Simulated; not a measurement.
Results of a calculation; reference values are marked as such.
Coulomb parameter of the 5f shell of the uranium ion U2+ in the model configuration [Rn] 5f2.5 7p1.5, as a second difference U = [E(n + 1) + E(n - 1) - 2 E(n)] / (1)^2 with all orbitals relaxed. "Bare": the charge of the atom changes with n. "Screened": the 7p shell takes up the change at fixed total charge, which measures U(5f,5f) + U(7p,7p) - 2 U(5f,7p). Code: a radial shooting solver on a logarithmic mesh with Libxc functionals. Model: Dirac Kohn-Sham, PBE, spin-unpolarised, spherical densities, finite nucleus; open shells are shared between the two j in proportion to 2j + 1; Fermi nuclear charge, rms radius 5.8571 fm.

\begin{tabular}{lrr}
case & configuration & E - E(n) (eV) \\ \hline
start & [Rn] 5f2.5 7p1.5 & 0.000 \\
bare +1 & [Rn] 5f3.5 7p1.5 & -15.946 \\
bare -1 & [Rn] 5f1.5 7p1.5 & 28.576 \\
screened +1 & [Rn] 5f3.5 7p0.5 & -7.402 \\
screened -1 & [Rn] 5f1.5 7p2.5 & 12.054 \\
\end{tabular}

U(bare) = 12.630 eV, U(screened by 7p) = 4.652 eV.

Cost: 5 timed runs behind this needed 0.22 to 0.23 s of wall time each (median 0.23 s), on one thread (processor not recorded).
